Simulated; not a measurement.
Reactions of `[SiH3][O][Cd][O][SiH3]`.

Isolated molecules relaxed with PBE0-D4/def2-TZVP; ΔE leaves out vibrations. CCSD(T)/CBS is the MP2 limit (def2-TZVPP, def2-QZVPP) plus CCSD(T) − MP2 in def2-TZVPP, frozen cores. DFT in def2-TZVPP. Elements past krypton have def2 core potentials. For Br, Cd, Ge, Sn outer-core shells are correlated without core-valence functions, which leaves a few kJ/mol of doubt a bond. Scalar relativity is left out up to krypton. Each species was taken in one conformer, which may not be the lowest.

```
                                                                                            reaction  PBE0-D4 (kJ/mol)  HF/CBS(def2) (kJ/mol)
           `[SiH3][O][Cd][O][SiH3]` + `[NH2][GeH2][F]` → `[NH2][Cd][O][SiH3]` + `[F][GeH2][O][SiH3]`                -2                      4
                            `[SiH3][O][Cd][O][SiH3]` + `OBOCF` → `FCOBO[SiH3]` + `[OH][Cd][O][SiH3]`                21                     26
                  `[SiH3][O][Cd][O][SiH3]` + `F[SiH](F)S` → `F[SiH](F)S[SiH3]` + `[OH][Cd][O][SiH3]`                32                     71
   `[SiH3][O][Cd][O][SiH3]` + `[NH2][Zn][O][SiH3]` → `[NH2][Cd][O][SiH3]` + `[SiH3][O][Zn][O][SiH3]`                -8                    -12
             `[SiH3][O][Cd][O][SiH3]` + `C[CH2][SnH3]` → `C[CH]([SiH3])[SnH3]` + `[OH][Cd][O][SiH3]`                97                    142
               `[SiH3][O][Cd][O][SiH3]` + `FC([SiH3])Br` → `[SiH3][O][Cd][Br]` + `FC([SiH3])O[SiH3]`              -118                   -145
       `[SiH3][O][Cd][O][SiH3]` + `[F][Sn][O][SiH3]` → `[F][Cd][O][SiH3]` + `[SiH3][O][Sn][O][SiH3]`                12                     13
                 `[SiH3][O][Cd][O][SiH3]` + `F[SiH](F)Cl` → `[F][Cd][O][SiH3]` + `F[SiH](Cl)O[SiH3]`                 6                      0
`[SiH3][O][Cd][O][SiH3]` + `N=[C]1[CH2][GeH2]1` → `[SiH3]/N=[C]1/[CH2][GeH2]1` + `[OH][Cd][O][SiH3]`                47                     78
                        `[SiH3][O][Cd][O][SiH3]` + `C=C(F)S` → `C=C(F)S[SiH3]` + `[OH][Cd][O][SiH3]`                36                     75
```

Give the CCSD(T)/CBS values in the same order. (Estimate.)

Computed: -2, 18, 42, -11, 102, -111, 11, 9, 53, 44 kJ/mol.

Largest T1 diagnostic: 0.016, for `[F][Cd][O][SiH3]`.

Wall-clock times of runs on species here (5 to 14 atoms): PBE0-D4/def2-TZVPP single point (25 runs), 1.2 to 8 s each on 2 to 4 threads, plus one NVIDIA H100 GPU for 4 of the runs; CCSD(T)/def2-QZVPP single point (2 runs), 8 to 25 s each on one NVIDIA H100 GPU, with 2 threads; PBE0-D4/def2-TZVP relaxation (25 runs), 13 s to 2.1 min each on 2 to 4 threads, plus one NVIDIA H100 GPU for 4 of the runs; PBE0-D4/def2-TZVP vibrational analysis (18 runs), 50 s to 2.7 min each on 2 to 4 threads, plus one NVIDIA H100 GPU for 3 of the runs. They ran on various AMD EPYC, Arm Neoverse and Intel Xeon processors (where recorded). Some hosts and some GPUs were shared with other jobs. The program was a development build.
